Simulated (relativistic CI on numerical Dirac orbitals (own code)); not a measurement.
**Lv CVIII: computed level list**

Computed by Dirac-Coulomb-Breit CI, separate exchange-only KLI orbitals for each configuration, a model potential for QED, unscaled Slater integrals (own radial code, finite nucleus).

Configuration list (outside the closed core 1s2): 2s2.2p5, 2s.2p6, 2s2.2p4.3s, 2s2.2p4.3p, 2s2.2p4.3d, 2p6.3s, 2s.2p5.3s, 2p6.3p, 2s2.2p4.4s, 2s2.2p4.4p, 2s2.2p3.3s2, 2p6.3d, 2s.2p5.3p, 2s2.2p4.4d, 2s2.2p4.4f, 2s2.2p3.3s.3p, 2s.2p5.3d, 2s2.2p4.5s, 2s2.2p3.3s.3d, 2s2.2p4.5p, 2s2.2p3.3p2, 2s2.2p4.5d, 2s2.2p4.5f, 2s2.2p4.5g, 2s2.2p3.3p.3d, 2s2.2p3.3d2, 2s.2p4.3s2, 2s.2p5.4s, 2s.2p4.3s.3p, 2s.2p5.4p, 2s.2p5.4d, 2s.2p5.4f, 2s.2p4.3s.3d, 2s.2p4.3p2, 2s.2p4.3p.3d, 2s.2p5.5s. Levels of other configurations are missing.

The lowest level is 2s2.2p5 2P°_3/2, with 100 % of that term; Hund's rules for 2s2.2p5 give 2P° with J = 3/2, in agreement.

| No. | Configuration | Term | J | E (eV) | % | Next component (%) | Landé g | jj configuration (%) |
| --- | --- | --- | --- | --- | --- | --- | --- | --- |
| 1 | 2s2.2p5 | 2P° | 3/2 | 0.0 | 100 |  | 1.242 | 2p3/2^3 (100) |
| 2 | 2s2.2p5 | 2P° | 1/2 | 13541.4 | 100 |  | 0.510 | 2p1/2 2p3/2^4 (100) |
| 3 | 2s.2p6 | 2S | 1/2 | 14405.5 | 100 |  | 1.849 | 2s (100) |
| 4 | 2s2.2p4.3s | 4P | 5/2 | 19443.4 | 67 | 33 2D | 1.382 | 2p3/2^2 3s (100) |
| 5 | 2s2.2p4.3s | 2P | 3/2 | 19467.1 | 56 | 33 2D | 1.102 | 2p3/2^2 3s (100) |
| 6 | 2s2.2p4.3s | 2S | 1/2 | 19579.4 | 66 | 22 4P | 1.941 | 2p3/2^2 3s (100) |
| 7 | 2s2.2p4.3p | 2D° | 5/2 | 19692.0 | 37 | 26 4D° | 1.115 | 2p3/2^2 3p1/2 (100) |
| 8 | 2s2.2p4.3p | 4P° | 3/2 | 19696.7 | 30 | 26 2P° | 1.371 | 2p3/2^2 3p1/2 (100) |
| 9 | 2s2.2p4.3p | 2P° | 1/2 | 19820.3 | 74 | 19 4D° | 0.604 | 2p3/2^2 3p1/2 (100) |
| 10 | 2s2.2p4.3p | 4D° | 7/2 | 23580.5 | 67 | 33 2F° | 1.264 | 2p3/2^2 3p3/2 (100) |
| 11 | 2s2.2p4.3p | 2D° | 5/2 | 23582.6 | 52 | 39 4P° | 1.261 | 2p3/2^2 3p3/2 (100) |
| 12 | 2s2.2p4.3p | 2P° | 1/2 | 23585.2 | 52 | 37 2S° | 1.190 | 2p3/2^2 3p3/2 (100) |
| 13 | 2s2.2p4.3p | 2P° | 3/2 | 23681.7 | 50 | 28 2D° | 1.257 | 2p3/2^2 3p3/2 (100) |
| 14 | 2s2.2p4.3p | 2P° | 3/2 | 23735.6 | 72 | 11 4D° | 1.289 | 2p3/2^2 3p3/2 (100) |
| 15 | 2s2.2p4.3d | 2F | 7/2 | 23831.3 | 39 | 30 2G | 1.036 | 2p3/2^2 3d3/2 (100) |
| 16 | 2s2.2p4.3d | 2F | 5/2 | 23838.2 | 30 | 30 4D | 1.071 | 2p3/2^2 3d3/2 (100) |
| 17 | 2s2.2p4.3d | 4D | 3/2 | 23842.4 | 31 | 30 2D | 1.133 | 2p3/2^2 3d3/2 (100) |
| 18 | 2s2.2p4.3d | 4P | 1/2 | 23848.3 | 54 | 23 2P | 1.698 | 2p3/2^2 3d3/2 (100) |
| 19 | 2s2.2p4.3d | 2D | 3/2 | 23966.7 | 70 | 17 4F | 0.771 | 2p3/2^2 3d3/2 (100) |
| 20 | 2s2.2p4.3d | 4F | 9/2 | 24523.8 | 67 | 33 2G | 1.199 | 2p3/2^2 3d5/2 (100) |
| 21 | 2s2.2p4.3d | 2F | 7/2 | 24525.9 | 50 | 40 4D | 1.195 | 2p3/2^2 3d5/2 (100) |
| 22 | 2s2.2p4.3d | 2P | 1/2 | 24553.2 | 66 | 21 2S | 1.085 | 2p3/2^2 3d5/2 (100) |
| 23 | 2s2.2p4.3d | 2D | 5/2 | 24591.4 | 54 | 19 4P | 1.183 | 2p3/2^2 3d5/2 (100) |
| 24 | 2s2.2p4.3d | 2P | 3/2 | 24592.9 | 47 | 33 2D | 1.175 | 2p3/2^2 3d5/2 (100) |
| 25 | 2s2.2p4.3d | 2D | 5/2 | 24675.6 | 70 | 9 4D | 1.164 | 2p3/2^2 3d5/2 (100) |
| 26 | 2s2.2p4.4s | 4P | 5/2 | 30312.1 | 67 | 33 2D | 1.387 | 2p3/2^2 4s (100) |
| 27 | 2s2.2p4.4s | 2P | 3/2 | 30319.6 | 56 | 33 2D | 1.096 | 2p3/2^2 4s (100) |
| 28 | 2s2.2p4.4p | 2D° | 5/2 | 30409.7 | 37 | 26 4D° | 1.120 | 2p3/2^2 4p1/2 (100) |
| 29 | 2s2.2p4.4p | 4P° | 3/2 | 30411.7 | 30 | 26 2P° | 1.364 | 2p3/2^2 4p1/2 (100) |
| 30 | 2s2.2p4.4s | 2S | 1/2 | 30443.0 | 66 | 22 4P | 1.970 | 2p3/2^2 4s (100) |

Energies count from the lowest computed level; ° marks odd parity. Filled j subshells are mostly left out of the jj labels.

The mean weight of the leading LS term, summed over parents, in these 30 levels is 58 %, and that of the leading jj configuration (from the same eigenvectors) 100 %, so jj coupling describes them better and the LS labels are nominal.

At this charge energies of transitions that change n are usually good to better than 1 %, and those within a shell (Δn = 0) to a few per cent.

LS names give the leading component of a level, which can be under half, so a name can repeat, a term be missing and a line seem to break the LS rules.

Time and hardware: the calculation behind this took 4.9 s of wall time on one thread (processor not recorded).
